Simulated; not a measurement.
Input file:

```yaml
crystal:
  periodic: [false, false, false]
  atoms:
    - { symbol: Al, position_ang: [0.0, 0.0, 0.0] }
    - { symbol: H, position_ang: [0.0, 0.0, 1.81] }
    - { symbol: "N", position_ang: [1.6627, 0.0, -0.96] }
    - { symbol: H, position_ang: [2.1293, -0.9179, -1.2118] }
    - { symbol: H, position_ang: [2.1141, 0.9179, -1.2382] }
    - { symbol: "N", position_ang: [-1.6627, 0.0, -0.96] }
    - { symbol: H, position_ang: [-2.3316, -0.8164, -0.8614] }
    - { symbol: H, position_ang: [-1.9118, 0.8164, -1.5886] }
    - { symbol: Cl, position_ang: [0.0, 0.0, 3.48] }
magnetization:
  spin_polarized: true
  initial_magnetization: 1
basis:
  gaussian: { orbitals: def2-SVP }
hamiltonian:
  xc: b3lyp
  dispersion: d4
relax:
  f_tol: 0.15
  max_steps: 25
  restrain:
    - { distance: [1, 8], at: 1.37, k: 30.0 }
    - { distance: [0, 1], at: 2.76, k: 30.0 }
output:
  orbitals: {}
```

Command:

```bash
$ dft run input.yaml --threads 2 --pin off --max-ram 3072MiB --backend cpu --events-out ev --progress --plain --runs-dir out
```

Hardware: 2 threads of Intel(R) Xeon(R) Platinum 8488C (Sapphire Rapids), with other jobs on the host.

Question: Roughly how long does this run take, and how much memory?

Answer: 40 s, with a peak of 0.27 GiB, for 16 ionic steps.
